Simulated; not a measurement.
Reactions of `CC(C)=N`.

Calculated with an electronic-structure code (gas phase, PBE0-D4/def2-TZVP geometries, no zero-point term in ΔE). CCSD(T)/CBS is the MP2 limit (def2-TZVPP, def2-QZVPP) plus CCSD(T) − MP2 in def2-TZVPP, frozen cores. This one scheme is used for every species. Triplets are unrestricted, without spin–orbit coupling. def2 core potentials past Kr. For In, Se outer-core shells are correlated without core-valence functions, which leaves a few kJ/mol of doubt a bond. Scalar relativity is left out up to krypton. Each species was taken in one conformer, which may not be the lowest.

```tsv
reaction	CCSD/CBS(def2) (eV)
`CC(C)=N` → `C=CCN`	0.61
`CC(C)=N` → `[CH2]` (triplet) + `CC=N`	4.64
`CC(C)=N` + `ClC1C[SiH2]1` → `CC1(Cl)C[SiH2]1` + `CC=N`	0.12
`CC(C)=N` → `C1CNC1`	0.96
`CC(C)=N` → `C=CNC`	0.65
`CC(C)=N` → `NC1CC1`	0.74
`CC(C)=N` + CH₃NH₂ → `CNC(C)=N` + CH₄	-0.40
`CC(C)=N` + `[OH][In]([OH])[OH]` → `C[O][In]([OH])[OH]` + `CC=N`	0.91
`CC(C)=N` + CH₃OH → `COC(C)=N` + CH₄	-0.36
`CC(C)=N` + H₂Se → `CC(=N)[SeH]` + CH₄	-0.02
```

(1) Give the CCSD(T)/CBS values in the same order. (Best estimate.)

Largest T1 diagnostic: 0.017, for `[OH][In]([OH])[OH]`.

Results:

(1) The program gave: 0.63, 4.76, 0.10, 0.98, 0.66, 0.76, -0.42, 0.92, -0.38, -0.07 eV.

Wall times of runs on species here (3 to 13 atoms): PBE0-D4/def2-TZVPP single point (18 runs), 0.25 to 7 s each; PBE0-D4/def2-TZVP vibrational analysis (14 runs), 1.7 s to 4.8 min each. They ran on 2 to 4 threads of various AMD EPYC, Arm Neoverse and Intel Xeon processors (where recorded). Some hosts were shared with other jobs. The program was a development build.
